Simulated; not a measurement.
Results of a calculation; reference values are marked as such.
All-electron atom: Rn in [Rn]. Code: a radial shooting solver on a logarithmic mesh with Libxc functionals. Model: Dirac Kohn-Sham, PW91, spin-unpolarised, spherical densities, finite nucleus; Fermi nuclear charge, rms radius 5.6915 fm.

Unscreened Slater integrals over Kohn-Sham orbitals (eV). Large and small components are both included.

integral           value
F0(6p3/2,6p3/2)   9.4848
F2(6p3/2,6p3/2)   5.0594
F0(6p3/2,6p1/2)   10.147
G2(6p3/2,6p1/2)   5.1931
F0(6p3/2,6s1/2)   10.807
G1(6p3/2,6s1/2)   6.1444
F0(6p3/2,5d5/2)   11.895
F2(6p3/2,5d5/2)   3.4953
G1(6p3/2,5d5/2)   1.1009
G3(6p3/2,5d5/2)  0.99185
F0(6p1/2,6p1/2)   11.008
F0(6p1/2,6s1/2)   11.907
G1(6p1/2,6s1/2)   7.9197
F0(6p1/2,5d5/2)   13.518
G3(6p1/2,5d5/2)   1.6359
F0(6s1/2,6s1/2)   13.116
F0(6s1/2,5d5/2)   15.557
G2(6s1/2,5d5/2)   3.0219
F0(5d5/2,5d5/2)   22.433
F2(5d5/2,5d5/2)   11.824
F4(5d5/2,5d5/2)   7.9718

The run behind this took 0.24 s (wall time) on one thread (processor not recorded).
